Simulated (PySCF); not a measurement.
Compound: C₅H₁₁ClOSi₂.
SMILES with atom numbers: `[CH3:1][CH2:2][C:3]([C:4](=[O:5])[Cl:6])=[C:7]([SiH3:8])[SiH3:9]` (hydrogens: H10, H11, H12 on C1; H13, H14 on C2; H15, H16, H17 on Si8; H18, H19, H20 on Si9)

The same species was optimised twice, with GFN2-xTB and with PBE0-D3(BJ)/def2-SVP (PySCF), and the same property calculations (PySCF, gas phase) were run on both structures.

```tsv
coordinate	GFN2-xTB	PBE0-D3(BJ)/def2-SVP	change
C3–C4 (Å)	1.450	1.493	+0.043
C4–Cl6 (Å)	1.763	1.780	+0.017
C4=O5 (Å)	1.202	1.192	-0.010
C3=C7 (Å)	1.350	1.360	+0.010
C7–Si9 (Å)	1.908	1.904	-0.004
C2–C3 (Å)	1.502	1.505	+0.003
C1–C2 (Å)	1.530	1.528	-0.002
C7–Si8 (Å)	1.895	1.894	-0.001
C3–C7–Si9 (°)	119.7	124.0	+4.3
C3–C7–Si8 (°)	120.9	118.5	-2.4
Si8–C7–Si9 (°)	119.4	117.5	-1.9
C1–C2–C3 (°)	111.0	112.9	+1.9
O5–C4–Cl6 (°)	117.4	118.9	+1.5
C3–C4–Cl6 (°)	117.0	116.1	-0.9
C3–C4–O5 (°)	125.6	125.0	-0.6
C4–C3–C7 (°)	115.8	116.2	+0.4
C1–C2–C3–C4 (°)	-82	-81	+1
C2–C3–C4–O5 (°)	178	177	-1
```

Rotational constants: A = 1269, B = 757.1, C = 503.8 MHz (GFN2-xTB) against A = 1252, B = 737.0, C = 491.7 MHz (PBE0-D3(BJ)/def2-SVP). Point groups within 0.08 Å: C1 and C1.

On the GFN2-xTB structure: HOMO (eV) -8.30 [PBE0/pcSseg-1]; LUMO (eV) -2.78 [PBE0/pcSseg-1]; dipole (D) 2.81 [PBE0/pcSseg-1]; GIAO shielding of C1 (ppm) 170.4 [PBE0/pcSseg-1]; GIAO shielding of C2 (ppm) 152.4 [PBE0/pcSseg-1]; GIAO shielding of C3 (ppm) 20.7 [PBE0/pcSseg-1]; GIAO shielding of C4 (ppm) 5.9 [PBE0/pcSseg-1]; GIAO shielding of O5 (ppm) -240.6 [PBE0/pcSseg-1]; GIAO shielding of Cl6 (ppm) 536.8 [PBE0/pcSseg-1]; GIAO shielding of C7 (ppm) 5.9 [PBE0/pcSseg-1]; GIAO shielding of Si8 (ppm) 424.6 [PBE0/pcSseg-1].

What do these properties become on the PBE0-D3(BJ)/def2-SVP structure?

```tsv
property	level	on GFN2-xTB	on PBE0-D3(BJ)/def2-SVP	change
HOMO (eV)	PBE0/pcSseg-1	-8.30	-8.32	-0.02
LUMO (eV)	PBE0/pcSseg-1	-2.78	-2.78	0.00
dipole (D)	PBE0/pcSseg-1	2.81	2.72	-0.09
energy, GFN2-xTB geometry as zero (kcal/mol)	PBE0/pcSseg-1	0.0	-2.9	-2.9
GIAO shielding of C1 (ppm)	PBE0/pcSseg-1	170.4	169.3	-1.1
GIAO shielding of C2 (ppm)	PBE0/pcSseg-1	152.4	151.1	-1.3
GIAO shielding of C3 (ppm)	PBE0/pcSseg-1	20.7	15.0	-5.7
GIAO shielding of C4 (ppm)	PBE0/pcSseg-1	5.9	7.8	+1.9
GIAO shielding of O5 (ppm)	PBE0/pcSseg-1	-240.6	-240.0	+0.6
GIAO shielding of Cl6 (ppm)	PBE0/pcSseg-1	536.8	523.0	-13.8
GIAO shielding of C7 (ppm)	PBE0/pcSseg-1	5.9	17.2	+11.3
GIAO shielding of Si8 (ppm)	PBE0/pcSseg-1	424.6	420.0	-4.6
```

The heavy atoms differ by 0.059 Å rms after alignment. Among bonds between heavy atoms C3–C4 changes most (+0.043 Å). Changes are differences of the printed values. Neither structure is proved a minimum here.

Shape of the structure used: `[CH3:1][CH2:2][C:3]([C:4](=[O:5])[Cl:6])=[C:7]([SiH3:8])[SiH3:9]`: C1–C2–C3–C4 -81°, C2–C3–C4–O5 177°.

Wall-clock times with 20 atoms in the input: PBE0/pcSseg-1 NMR shielding (2 runs), 66 to 86 s each; PBE0-D3(BJ)/def2-SVP geometry optimisation, 5 min. They ran on one thread of Arm Neoverse V1 (where recorded). Each time covers all that its run computed. Some hosts were shared with other jobs.
